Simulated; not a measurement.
Basis-set series for CH3GaOS (`[OH][GaH][CH]=S`). The species carries charge 0 and has multiplicity 1. The structure was optimised at the PBE0-D4/def2-TZVP level. It is one conformer, not always the lowest.

Cartesian coordinates in Å:
```
O 1.4424 1.1729 -0.4156
Ga -0.1621 0.5884 0.1153
C -0.3433 -1.3720 0.0031
S -1.7247 -2.0984 0.4073
H 1.5608 2.1240 -0.3751
H -1.2679 1.5706 0.6037
H 0.4947 -1.9855 -0.3386
```

| functional | basis | functions | energy (Eh) | HOMO (eV) | LUMO (eV) |
| --- | --- | --- | --- | --- | --- |
| PBE0-D4 | def2-SVP | 93 | -2437.18890 | -6.19 | -2.83 |
| PBE0-D4 | def2-TZVPP | 194 | -2437.71453 | -6.34 | -2.98 |
| ωB97M-V | def2-SVP | 93 | -2437.54063 | -8.31 | -0.64 |
| ωB97M-V | def2-TZVPP | 194 | -2438.06828 | -8.50 | -0.86 |

(1) Give the rows for def2-QZVPP. (Best estimate.)

Answers

(1) Computed: 
| functional | basis | functions | energy (Eh) | HOMO (eV) | LUMO (eV) |
| --- | --- | --- | --- | --- | --- |
| PBE0-D4 | def2-QZVPP | 363 | -2437.77727 | -6.39 | -3.03 |
| ωB97M-V | def2-QZVPP | 363 | -2438.12875 | -8.55 | -0.93 |

Scalar relativity is left out up to krypton.

Wall-clock times of runs on this molecule (7 atoms): PBE0-D4/def2-SVP single point, 1 s; PBE0-D4/def2-QZVPP single point, 6.5 s; wB97M-V/def2-TZVPP single point, 13 s; PBE0-D4/def2-TZVP vibrational analysis, 87 s. They ran on 2 threads of Intel Xeon Platinum 8488C. The hosts were shared with other jobs. The program was a development build.
